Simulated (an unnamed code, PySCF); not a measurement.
Gas-phase reaction (SMILES): FC(F)(F)[Si](F)(F)F + [H][H] (H2) → F[SiH](F)F + FC(F)F; hydrogen cleaves one Si-C bond, a model of a ligand-exchange step.

Each molecule is optimised on its own at B3LYP-D3(BJ)/def2-TZVP (unnamed code), one conformer each, not searched for the lowest. Cores are frozen in the correlated levels unless marked. Spin-orbit coupling is left out. Non-relativistic. CBS(X,Y): correlation extrapolated as X^-3; Hartree-Fock from the larger set. Thermal terms are rigid-rotor harmonic-oscillator values from B3LYP-D3(BJ) frequencies (PySCF) at 298.15 K and 1 atm. 1 Eh = 627.5095 kcal/mol.

| species | E, CCSD(T)/CBS(cc-pV(T+d)Z,cc-pV(Q+d)Z) (unnamed code) (Eh) | E, PBE/def2-TZVPD (unnamed code) (Eh) | H - E (Eh) |
|---|---|---|---|
| FC(F)(F)[Si](F)(F)F | -926.07308 | -926.41791 | 0.03268 |
| [H][H] (H2) | -1.17450 | -1.16589 | 0.01336 |
| F[SiH](F)F | -589.25692 | -589.54063 | 0.02314 |
| FC(F)F | -338.01857 | -338.06898 | 0.02949 |

Task: Work out ΔE and ΔH at 298.15 K at the first level, then ΔH at the second.

Result: 
1. ΔE = [(-589.25692) + (-338.01857)] - [(-926.07308) + (-1.17450)] = -0.02791 Eh = -17.5 kcal/mol at CCSD(T)/CBS(cc-pV(T+d)Z,cc-pV(Q+d)Z).
2. The terms H - E add up to 0.00659 Eh, so ΔH = (-0.02791 + (0.00659))×627.5095 = -13.4 kcal/mol.
3. At PBE/def2-TZVPD the same steps give ΔE = -16.2 and ΔH = -12.1 kcal/mol, a shift of +1.3 from the first level.
4. These values are not checked against measurement here, since the tables used lack a sound gas-phase enthalpy of formation for at least one species.
